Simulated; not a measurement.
**Cost against result**

Saddle point of CH10AlNO, closed shell (CH₈AlN ([CH3][AlH2][NH3]) + H₂O → AlNH₆O ([NH2][AlH2][OH2]) + CH₄; bonds formed: Al1–O6, C2–H7; bonds broken: Al1–C2, H7–N8), PBE0-D4/def2-TZVP structure:

```
14
angstrom
Al -0.5113 0.0160 -0.0053
C 0.7311 -1.7546 0.5146
H -1.2048 -0.5574 -1.3307
H -1.2083 0.2532 1.4175
H -2.1005 2.1168 0.1790
O -1.5333 1.9403 -0.5788
H 1.2650 -0.4513 0.1347
N 1.2422 0.7827 -0.2253
H 1.2380 -2.3692 -0.2359
H 1.2492 -1.8687 1.4718
H -0.2550 -2.2201 0.6578
H -2.1153 1.6644 -1.2945
H 1.6029 0.9939 -1.1455
H 1.6003 1.4538 0.4404
```

Barriers are electronic and count from the start structure reached by relaxing down the imaginary mode.

Basis: as named in each row; cores frozen in the correlated methods. B3LYP uses VWN-RPA correlation. Extrapolation: Hartree–Fock as exp(−7.88 √X), correlation as X^−2.97.

Times are rough, for one single point on 8 threads of a shared host (Intel Xeon 6975P-C).

The estimate by CCSD(T) at an estimated basis limit (MP2 extrapolated from triple and quadruple zeta, plus CCSD(T) − MP2 in triple zeta) is 36.59 kcal/mol.

```csv
method,basis,time (s),barrier (kcal/mol),method less estimate
HF,STO-3G,under 1,52.97,16.38
PBE-D4,STO-3G,under 1,27.09,-9.50
SPW92,def2-SVP,under 1,26.32,-10.27
PBE-D4,def2-SVP,under 1,30.45,-6.14
B3LYP-D4,6-31G,under 1,39.58,2.99
PBE0-D4,def2-SVP,under 1,33.48,-3.11
SPW92,def2-TZVPP,under 1,27.65,-8.94
BLYP-D4,def2-TZVPP,under 1,34.76,-1.83
PBE-D4,def2-TZVPP,under 1,31.69,-4.90
PBE0-D4,def2-TZVPP,1,34.18,-2.41
B3LYP-D4,def2-TZVPP,1,36.51,-0.08
BHLYP-D4,def2-TZVPP,1,39.63,3.04
wB97M-V,def2-SVP,1,34.26,-2.33
r2SCAN-D4,def2-TZVPP,1,32.54,-4.05
CAM-B3LYP-D4,def2-TZVPP,1,37.02,0.43
r2SCAN0-D4,def2-TZVPP,1,34.55,-2.05
CCSD(T),def2-SVP,2,38.64,2.05
PBE-QIDH,def2-TZVPP,2,35.85,-0.74
B2PLYP,def2-TZVPP,2,37.02,0.43
RPA on PBE,def2-TZVPP,2,36.58,-0.01
wB97X-V,def2-TZVPP,2,36.35,-0.24
B97M-V,def2-TZVPP,3,36.66,0.07
wB97M-V,def2-TZVPP,3,35.44,-1.16
MP2,def2-QZVPP,9,35.22,-1.37
CCSD(T),def2-TZVPP,26,37.11,0.52
```

All methods are single points on the PBE0-D4 structures.

T1 diagnostic: at most 0.010.

Labels in which every atom is bracketed show which atoms are joined, not bond orders.
